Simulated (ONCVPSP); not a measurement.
**What one change does to a pseudopotential (radium (Ra), ONCV)**

- Element: Ra (Z = 88)
- Generator: ONCVPSP 4.0.1
- Type: optimised norm-conserving Vanderbilt (ONCV)
- Functional: PW91
- Relativity: scalar-relativistic
- Frozen core: [Xe] 4f14 5d10
- Valence charge: 10
- Reference configuration: 6s2 6p6 7s2
- Partial waves: 6s+7s: rc 2.85 bohr, ncon 4, nbas 8, qcut 5 1/bohr, 3 projectors, debl 1.5 Ha; 6p: rc 2.85 bohr, ncon 5, nbas 9, qcut 5.2 1/bohr, 2 projectors, debl 3.3 Ha; d scattering state at 0.02 Ha: rc 2.25 bohr, ncon 4, nbas 8, qcut 4.4 1/bohr, 3 projectors, debl 2.5 Ha
- Local potential: polynomial inside 2.15 bohr (lpopt 5, dvloc0 6 Ha)
- Core correction: none

In the d channel the program set the typed energies aside and used 0.050, 2.550, 5.050 Ha.

All-electron outer shells of the reference configuration (PW91, scalar-relativistic, ld1.x):

```csv
shell,level (eV),outermost node (bohr),outermost maximum (bohr)
6s,-35.03,0.86,1.53
6p,-16.62,0.98,1.84
7s,-3.32,2.00,4.10
```

Change: s: qcut 5.5.

Cutoffs: the cutoffs (Ha) at which the residual kinetic energy of the hardest occupied pseudo-wave falls to 1 and 0.1 mHa per electron; they do not see the model core or the augmentation charge, which bear on the density cutoff. Errors are all-electron minus pseudo energies relative to the spin-unpolarised reference configuration.

Q: What does the change do?

A: The potential gets neither clearly harder nor softer (8.8 Ha and 11 Ha → 8.8 Ha and 11 Ha); both files keep a bound ghost (d); of the 4 tests that both files solve, the error grows in 0 and shrinks in 1 by more than 15 % and 0.3 meV (median size 1.2 → 1.0 meV); the range in which the s phases agree widens (upper end 3.9 → at the end of the scan).

```csv
quantity,base,changed
"cutoff, loose",8.8 Ha,8.8 Ha
"cutoff, tight",11 Ha,11 Ha
loose cutoff by channel,"s 7.2 Ha, p 8.8 Ha","s 8.1 Ha, p 8.8 Ha"
bound ghosts,d,d
GHOST(+) flags under 300 eV,none,none
"error for 6s2 6p6 7s1, meV [ΔE 5.48 eV]",-0.9,-0.9
"error for 6s2 6p6 7s0, meV [ΔE 15.67 eV]",-1.5,-1.1
"error for 6s2 6p6 7s1.5, meV [ΔE 2.19 eV]",-0.4,-0.4
"error for 6s2 6p6 7s1 7p1, meV [ΔE 2.36 eV]",+2.0,+2.0
s: phases at 2.90 bohr within 0.05 rad from the reference energy up to (Ha; the scan ends near 5),3.9,to the end of the scan
p: phases at 2.90 bohr within 0.05 rad from the reference energy up to (Ha; the scan ends near 5),4.5,4.5
d: phases at 2.28 bohr within 0.05 rad from the reference energy up to (Ha; the scan ends near 5),to the end of the scan,to the end of the scan
```

Base: The cutoffs count occupied waves only; projector 3 of the d channel, the hardest unoccupied one, needs 70 Ha at the loose tolerance. Changed file: The cutoffs count occupied waves only; projector 3 of the d channel, the hardest unoccupied one, needs 70 Ha at the loose tolerance. A true bound ghost makes a file unfit for plane-wave use even where its test errors are small: the radial tests pick states by their node count and pass the ghost by.

Timing: two timed runs behind this took 4.6 s of wall time each, on one thread (processor not recorded).
